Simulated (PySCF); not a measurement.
Finite-field polarisability of O⁺ (oxygen, charge +1)

[He] 2s2 2p3, high-spin 4S determinant. All numbers are calculated (PySCF 2.14, the spin-free X2C one-electron Hamiltonian (Gaussian nucleus), in x2c-TZVPPall with one added diffuse shell each of s, p, d type (6s4p3d1f, 40 functions)). Frozen: 1s2. Energy changes in a uniform field (μhartree):

```json
{"axis": "x", "F (au)": "0.0087", "HF": "-98.909", "MP2": "-95.643", "CCSD": "-95.654", "CCSD(T)": "-95.713"}
{"axis": "x", "F (au)": "0.0174", "HF": "-395.668", "MP2": "-382.623", "CCSD": "-382.664", "CCSD(T)": "-382.902"}
```

(1) Derive α along x at CCSD(T) from the two fields.

(2) And the mean polarisability at each level?

Results:

(1) With ΔE = −αF²/2 − γF⁴/24, α = −(16 ΔE(F) − ΔE(2F))/(6F²) = 2.529 bohr³.

(2) HF 2.613, MP2 2.527, CCSD 2.527, CCSD(T) 2.529 bohr³.
